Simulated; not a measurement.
Start from `CCOC#N` and change one atom or group to get `CC[O][AlH][I]`.

PBE0-D4/def2-TZVP geometries, multiplicity 1. Each molecule was computed in one conformer, which needn't be the lowest.

Elements past krypton have def2 core potentials.  Spin–orbit coupling is left out; it splits and shifts lone-pair levels of the heavy atoms by tenths of an eV.

| property | `CCOC#N` |
| --- | --- |
| HOMO–LUMO gap (ωB97M-V/def2-TZVPP) / eV | 12.98 |
| LUMO energy (PBE0/def2-TZVPP) / eV | 0.71 |
| HOMO–LUMO gap (PBE/def2-TZVPP) / eV | 6.76 |
| LUMO energy (PBE/def2-TZVPP) / eV | -0.21 |
| LUMO energy (B3LYP/def2-TZVPP) / eV | 0.36 |
| size of the dipole moment (ωB97M-V/def2-TZVPP) / D | 4.77 |

(1) Give the same properties after the change, and the shifts. (An estimate is asked.)

Answers

(1) The program gave:
| property | `CC[O][AlH][I]` | shift |
| --- | --- | --- |
| HOMO–LUMO gap (ωB97M-V/def2-TZVPP) / eV | 10.50 | -2.48 |
| LUMO energy (PBE0/def2-TZVPP) / eV | -1.04 | -1.75 |
| HOMO–LUMO gap (PBE/def2-TZVPP) / eV | 4.86 | -1.90 |
| LUMO energy (PBE/def2-TZVPP) / eV | -1.78 | -1.57 |
| LUMO energy (B3LYP/def2-TZVPP) / eV | -1.22 | -1.58 |
| size of the dipole moment (ωB97M-V/def2-TZVPP) / D | 1.08 | -3.69 |

With PBE0 the HOMO rises by 0.64 eV and the LUMO falls by 1.75 eV, so the gap narrows by about 2.39 eV. PBE moves the HOMO by 0.34 eV and ωB97M-V by 0.83 eV. Dipoles are sizes alone; their direction can turn.

B3LYP here is the variant with VWN-RPA as its local correlation; programs differ in this.

Positive LUMOs are unbound, so they and the gaps depend on the basis.

Wall-clock times of runs on species here (10 to 11 atoms): PBE0-D4/def2-TZVPP single point (2 runs), 1.3 to 4.5 s each on 2 to 4 threads; B97M-V/def2-TZVPP single point, 3.4 s on 2 threads; wB97M-V/def2-TZVPP single point (2 runs), 4.5 to 16 s each on 2 to 4 threads; PBE0-D4/def2-TZVP relaxation (2 runs), 11 to 98 s each on 2 to 4 threads; PBE0-D4/def2-TZVP vibrational analysis, 64 s on 2 threads. They ran on AMD EPYC 9R45 or Arm Neoverse V1. The hosts were shared, and the program was a development build.
